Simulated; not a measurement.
All-electron atom: Am XVI in [Hg].

Calculated with a radial shooting solver on a logarithmic mesh with Libxc functionals: non-relativistic Kohn-Sham, LDA (Slater exchange, Perdew-Wang correlation), spin-unpolarised, spherical densities, point nucleus; relativity is left out, which matters for an element this heavy.

Energy parts (hartree):
total: -27627.8281
kinetic: 27620.9726
electron-nucleus: -64733.8640
Hartree: 9922.4001
exchange-correlation: -437.3368

Orbitals (lengths in bohr, moments of r in powers of bohr; r(90%) holds 90 % of the orbital's charge):
1s: occ. 2; eigenvalue (hartree) -3954.177; r(90%) 0.0283
2s: occ. 2; eigenvalue (hartree) -698.7911; r(90%) 0.102
2p: occ. 6; eigenvalue (hartree) -677.3012; r(90%) 0.0904
3s: occ. 2; eigenvalue (hartree) -185.5569; r(90%) 0.240
3p: occ. 6; eigenvalue (hartree) -174.9444; r(90%) 0.233
3d: occ. 10; eigenvalue (hartree) -155.0516; r(90%) 0.208
4s: occ. 2; eigenvalue (hartree) -54.96538; r(90%) 0.498
4p: occ. 6; eigenvalue (hartree) -50.00919; r(90%) 0.502
4d: occ. 10; eigenvalue (hartree) -40.73803; r(90%) 0.506
4f: occ. 14; eigenvalue (hartree) -27.85721; r(90%) 0.502
5s: occ. 2; eigenvalue (hartree) -19.44094; r(90%) 0.984
5p: occ. 6; eigenvalue (hartree) -17.43109; r(90%) 1.02
5d: occ. 10; eigenvalue (hartree) -13.84623; r(90%) 1.12
6s: occ. 2; eigenvalue (hartree) -9.29188; r(90%) 1.80

The highest occupied level is 6s at -252.84 eV. Summed over all electrons, <r^2> = 19.91 bohr^2, which gives a Langevin (diamagnetic) susceptibility term of -15.8 x 10^-6 cm^3/mol. The density falls to 0.001 e/bohr^3 at r = 2.36 bohr. Virial ratio -V/T = 2.00025. For comparison, the ionisation energy in NIST's Atomic Spectra Database is 284 eV (theoretical). In exact Kohn-Sham theory the highest level is minus the ionisation energy; the functional's error, spin-orbit coupling or QED terms that a run lacks, the filling of open shells and the uncertainty of a tabulated value can all part the two. The electron density at the nucleus is 6.189e+05 e/bohr^3.

Timing: the calculation behind this took 0.11 s (wall time) on one thread (processor not recorded).
